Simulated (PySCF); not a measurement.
F₂, charge +1, doublet, at the geometry optimised at the base level (a state made from the parent by changing its charge; the spin is typed, not shown lowest). Base run: HF/6-31G*, frequencies (PySCF).

Here is a job for PySCF.
```python
from pyscf import gto, scf
from pyscf.hessian import thermo

mol = gto.M(
    atom='''
F    -0.000000   -0.000000   -0.615926
F     0.000000    0.000000    0.615926
''',
    basis='6-31g*',
    charge=1,
    spin=1,
    verbose=3,
)

mf = scf.UHF(mol)
mf.kernel()
hess = mf.Hessian().kernel()
freq = thermo.harmonic_analysis(mf.mol, hess)
print('frequencies / cm-1', freq['freq_wavenumber'].round(1))
th = thermo.thermo(mf, freq['freq_au'], 298.15, 101325)
thermo.dump_thermo(mf.mol, th)
```

The base run was repeated with changes; each row names its change, and settings that it needs were set with it.

```
change                                             lowest frequency (cm⁻¹, imaginary negative)  highest frequency (cm⁻¹)  ZPE (kcal/mol)  G - E (kcal/mol)  S (cal/mol/K)  symmetry number
-------------------------------------------------  -------------------------------------------  ------------------------  --------------  ----------------  -------------  ---------------
base                                                                                      1529                      1529            2.19            -10.38           49.1                2
basis, same geometry = def2-TZVP                                                          1487                      1487            2.13            -10.44           49.1                2
pressure (Pa) = 1000000                                                                   1529                      1529            2.19             -9.03           44.6                2
basis, same geometry = cc-pVDZ                                                            1429                      1429            2.04            -10.53           49.1                2
temperature (K) = 1000                                                                    1529                      1529            2.19            -48.62           58.3                2
geometry = the start, not optimised at this level                                         1242                      1242            1.78            -10.85           49.3                2
geometry = optimised, then displaced by 0.05 Å                                            1121                      1121            1.60            -11.05           49.5                2
rotations projected out = off                                                                2                      1529            2.19            -16.09           72.2                2
basis, same geometry = STO-3G                                                             1991                      1991            2.85             -9.72           49.1                2
```

Harmonic values, unscaled, for an ideal gas; the base geometry was optimised at the base level, and rows that don't name a geometry use it. The start (F at z = ±0.646773 Å) and the displaced geometry both have a longer bond and are not stationary points. The 0.05 Å is the rough size of the shift in each coordinate of both atoms; the bond grew by more than that and is longer than at the start.

With rotations not projected out, the two rotations stay in the list as near-zero modes (the 2 cm⁻¹ is numerical residue, not a vibration) and are counted a second time, as vibrations, so that row's S and G - E are artefacts.

Open shells are given as the SCF converged; they aren't shown to be the lowest states, and a large step between rows can be another state.
